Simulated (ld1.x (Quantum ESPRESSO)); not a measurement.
Scattering properties, ultrasoft potential for B (Z = 5)

* Element: boron
* Generator: ld1.x (Quantum ESPRESSO) 7.5
* Type: ultrasoft
* Functional: PBE
* Relativity: scalar-relativistic
* Frozen core: [He]
* Valence charge: 3
* Reference configuration: 2s1 2p2
* Partial waves: 2s (bound): rcut 1.60, rcutus 1.75 bohr; 2s channel at 0.1 Ry: rcut 1.60, rcutus 1.75 bohr; 2p (bound): rcut 2.10, rcutus 2.75 bohr; 2p channel at 0.65 Ry: rcut 2.10, rcutus 2.75 bohr; 3d channel at 0.15 Ry: rcut 1.95, rcutus 2.25 bohr; 3d channel at 1.75 Ry: rcut 1.95, rcutus 2.25 bohr
* Local potential: all-electron potential smoothed inside 2.35 bohr (lloc = -1)
* Core correction: a·sin(br)/r model core, default radius (core density twice the valence density)
* Augmentation charge: built from norm-conserving waves at rcut, not smoothed further

The phase is arctan(r·u′/u) with u = r·R(r), unwrapped; energies in Ry, scanned from -3 to 5 Ry. A pole is an energy at which the radial function vanishes at the test radius. The pseudo phase is shifted by a multiple of π to meet the all-electron one at the reference energy, and phase errors are pseudo minus all-electron; the curves can meet again beyond the range given. Levels narrower than the energy grid can be missing from the lists of poles.

```csv
channel,radius (bohr),reference energy (Ry),"poles, all-electron","poles, pseudo",unbroken range about the reference energy with phases within 0.05 rad,phase error 1 Ry above the reference energy (rad)
s,3.00,-0.73,"-0.41, 3.84","-0.41, 3.84",the whole range,+0.000
p,3.00,-0.30,"0.07, 3.61","0.15, 0.61",-0.4 to 0.1,-2.943
d,3.00,0.15,2.31,2.31,the whole range,+0.000
```

A Bessel basis up to 400 Ry misses an occupied level by 0.03 Ry, so cutoffs and ghosts were not judged.

Phases in the d channel:

```
E (Ry)  all-electron  pseudo
 -3.00         1.387   1.387
 -2.52         1.373   1.373
 -2.04         1.354   1.354
 -1.56         1.329   1.329
 -1.08         1.293   1.293
 -0.60         1.237   1.237
 -0.12         1.133   1.133
  0.36         0.876   0.876
  0.84        -0.102  -0.102
  1.32        -1.155  -1.155
  1.80        -1.440  -1.440
  2.28        -1.565  -1.565
  2.76        -1.653  -1.653
  3.24        -1.747  -1.747
  3.72        -1.905  -1.903
  4.20        -2.415  -2.403
  4.68        -3.946  -3.923
```

Timing: the run behind this needed 0.82 s (wall time) on one thread (processor not recorded).
